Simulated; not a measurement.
Reaction (redistribution): `F[SiH2][CH2][SnH2][F]` + `C[CH](F)[AlH2]` → `C[CH]([AlH2])[SiH2]F` + `F[CH2][SnH2][F]`

Computed with an electronic-structure code on PBE0-D4/def2-TZVP structures; ΔE is electronic, products minus reactants. CCSD(T)/CBS is the MP2 limit (def2-TZVPP, def2-QZVPP) plus CCSD(T) − MP2 in def2-TZVPP, frozen cores. DFT in def2-TZVPP. B3LYP here is the variant with VWN-RPA as its local correlation; programs differ in this. Elements past krypton have def2 core potentials. For Sn outer-core shells are correlated without core-valence functions, which leaves a few kJ/mol of doubt a bond. One conformer a species, not always the lowest. Close contacts that the SMILES don't draw, and that count in the energies: F···Al 2.07 Å in `C[CH]([AlH2])[SiH2]F`.

```json
{"level": "r2SCAN", "ΔE (kcal/mol)": "0.9"}
{"level": "B3LYP", "ΔE (kcal/mol)": "2.6"}
```

Task: What does CCSD(T)/CBS give? (Best estimate.)

Result: Computed: +2.4 kcal/mol. The listed levels differ from it by -1.5, 0.2 kcal/mol.

Largest T1 diagnostic among the species: 0.013.

In def2-TZVPP, CCSD(T) changes the Hartree–Fock value by −3.5 kcal/mol (the triples alone add −0.6 kcal/mol) and MP2 changes it by −3.4 kcal/mol. The D4 term adds −0.7 kcal/mol with B3LYP and −0.4 kcal/mol with PBE0; it sums over pairs of atoms, weighted by their polarisabilities, and B3LYP, whose exchange is more repulsive, gets the larger term.

CCSD(T)/CBS has its own doubt, a few kJ/mol and more with outer-core shells, so smaller differences from it don't rank the levels.

Wall times of runs on species here (8 to 13 atoms): PBE0-D4/def2-TZVPP single point (4 runs), 1.2 to 6 s each; PBE0-D4/def2-TZVP vibrational analysis (3 runs), 53 s to 2.7 min each. They ran on 2 to 4 threads of various AMD EPYC and Arm Neoverse processors (where recorded). Some hosts were shared, so the times are rough. The program was a development build.
